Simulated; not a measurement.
Ir3+, 74 electrons, occupied as [Xe] 4f14 5d5 6d1 (not the ground configuration). All-electron calculation, scalar-relativistic Kohn-Sham, SCAN, spin-polarised, spherical densities, finite nucleus; open shells are filled with parallel spins first (spin-orbit coupling, left out, can overturn this in heavy ions); meta-GGA in the generalised Kohn-Sham scheme; Fermi nuclear charge, rms radius 5.4032 fm. Program: a radial shooting solver on a logarithmic mesh with Libxc functionals.

Normalised radial functions P(r) = r R(r), r in bohr:

r,5p up,5d up
0.001423,0.0038,0.0000
0.001656,0.0049,0.0000
0.001944,0.0063,0.0000
0.002263,0.0081,0.0001
0.002655,0.0106,0.0001
0.003116,0.0138,0.0002
0.003628,0.0177,0.0002
0.004257,0.0229,0.0004
0.004956,0.0291,0.0005
0.005816,0.0375,0.0008
0.00677,0.0474,0.0013
0.007945,0.0604,0.0019
0.009249,0.0755,0.0029
0.01085,0.0947,0.0043
0.01274,0.1174,0.0065
0.01483,0.1423,0.0096
0.0174,0.1713,0.0143
0.02026,0.2007,0.0207
0.02377,0.2313,0.0301
0.02768,0.2570,0.0425
0.03248,0.2758,0.0600
0.03781,0.2805,0.0819
0.04437,0.2648,0.1111
0.05207,0.2212,0.1465
0.06062,0.1497,0.1847
0.07113,0.0430,0.2268
0.08281,-0.0814,0.2635
0.09718,-0.2187,0.2903
0.1131,-0.3299,0.2947
0.1328,-0.3937,0.2664
0.1546,-0.3741,0.2003
0.1814,-0.2518,0.0875
0.2128,-0.0350,-0.0612
0.2478,0.2162,-0.2146
0.2908,0.4542,-0.3549
0.3385,0.5791,-0.4336
0.3972,0.5424,-0.4277
0.4625,0.3335,-0.3247
0.5427,-0.0273,-0.1232
0.6318,-0.4297,0.1308
0.7414,-0.8011,0.4116
0.8701,-1.0394,0.6606
1.013,-1.1104,0.8351
1.189,-1.0255,0.9189
1.384,-0.8377,0.9031
1.624,-0.5928,0.8020
1.89,-0.3745,0.6551
2.218,-0.2008,0.4765
2.583,-0.0945,0.3173
3.031,-0.0356,0.1834
3.557,-0.0108,0.0921
4.14,-0.0028,0.0413
4.859,-0.0005,0.0148
5.656,-0.0001,0.0045
6.638,0.0000,0.0010
7.728,0.0000,0.0002
9.068,0.0000,0.0000
10.56,0.0000,0.0000
12.39,0.0000,0.0000

5p up: eigenvalue -96.721 eV, 3 radial nodes at r = 0.0751, 0.218, 0.537 bohr, <r> = 1.12 bohr, 90 % of the charge inside 1.62 bohr. 5d up: eigenvalue -45.173 eV, 2 radial nodes at r = 0.200, 0.586 bohr, <r> = 1.48 bohr, 90 % of the charge inside 2.21 bohr.

Empty levels of this run are not shown, since the potential may be unsettled where no density lies.

Timing: the calculation behind this took 0.28 s of wall time on one thread (processor not recorded).
